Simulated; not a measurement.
Reactions of `[SiH3]NCS`.

Program: an electronic-structure code. Geometries: PBE0-D4/def2-TZVP. ΔE: electronic, gas phase. CCSD(T)/CBS adds triple-zeta CCSD(T) − MP2 to the extrapolated MP2 energy (def2 sets, frozen cores). This one scheme is used for every species. Functionals use def2-TZVPP. One conformer a species, not always the lowest.

| reaction | ωB97M-V (kJ/mol) | CCSD/CBS(def2) (kJ/mol) | CCSD(T)/CBS(def2) (kJ/mol) |
| --- | --- | --- | --- |
| `[SiH3]NCS` + H₂O → `OCN[SiH3]` + H₂S | 8 | 14 | 16 |
| `[SiH3]NCS` + `N[SiH](N)O` → `N[SiH](N)O[SiH3]` + `NCS` | -54 | -58 | -55 |
| `[SiH3]NCS` → `NCS[SiH3]` | -4 | -4 | -5 |
| `[SiH3]NCS` + `O[SiH2][NH][AlH2]` → `[AlH2][NH][SiH2]O[SiH3]` + `NCS` | -55 | -58 | -56 |
| `[SiH3]NCS` + `C=C=N` → `C=C=NCS` + `N[SiH3]` | -9 | -10 | -11 |
| `[SiH3]NCS` + H₂ → `CN[SiH3]` + H₂S | -64 | -69 | -63 |
| `[SiH3]NCS` + `C=CCO` → `C=CCO[SiH3]` + `NCS` | -33 | -35 | -33 |
| `[SiH3]NCS` + `C=N[SiH2]N` → `C=N[SiH2]N[SiH3]` + `NCS` | -5 | -6 | -6 |
| `[SiH3]NCS` + `OB(O)O[SiH3]` → `OB(O[SiH3])O[SiH3]` + `NCS` | -26 | -28 | -27 |

Largest T1 diagnostic: 0.015, for `C=C=N`.

Wall times of runs on species here: PBE0-D4/def2-TZVP vibrational analysis (17 runs), 0.15 s to 3.5 min each. They ran on 2 to 4 threads of various AMD EPYC, Arm Neoverse and Intel Xeon processors (where recorded). Some shared hosts; development build.
